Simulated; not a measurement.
Mulliken charges of CH$_{5}$FGeO$_{2}$ (`C[O][GeH]([OH])[F]`) from r2SCAN/def2-TZVPP (PBE0-D4/def2-TZVP geometry).

| atom | x (Å) | y (Å) | z (Å) | charge (e) |
| --- | --- | --- | --- | --- |
| C1 | -0.201 | -1.632 | 0.119 | 0.001 |
| O2 | -0.057 | -0.452 | -0.648 | -0.416 |
| Ge3 | 0.400 | 1.059 | 0.115 | 0.821 |
| O4 | 0.116 | 2.326 | -1.053 | -0.423 |
| F5 | -0.674 | 1.250 | 1.464 | -0.377 |
| H6 | -0.936 | -1.508 | 0.920 | 0.077 |
| H7 | -0.545 | -2.420 | -0.552 | 0.063 |
| H8 | 0.752 | -1.949 | 0.560 | 0.055 |
| H9 | 1.826 | 1.146 | 0.647 | -0.005 |
| H10 | -0.681 | 2.179 | -1.571 | 0.205 |

Q: By hand: the dipole of these point charges (1 e Å = 4.8032 D).

A: Σ q r = (0.343, -0.334, -0.001) e Å, of length 0.479 e Å = 2.30 D.

Q: How does the dipole of the full density compare? (Best estimate.)

A: The calculation gave: (0.090, -0.313, -0.086) e Å, 1.62 D; the point charges give 1.42 times that, at 33° from its direction.

Point charges leave out the atoms' own dipoles, such as those of lone pairs, and Mulliken's split depends on the basis, so the two needn't agree.

Wall times of runs on this molecule (10 atoms): PBE0-D4/def2-TZVPP single point, 4.4 s on 2 threads; PBE0-D4/def2-TZVP relaxation, 18 s on one NVIDIA H100 GPU, with 2 threads. The processor was AMD EPYC 7R13. The hosts and some GPUs were shared, so the times are rough. The program was a development build.
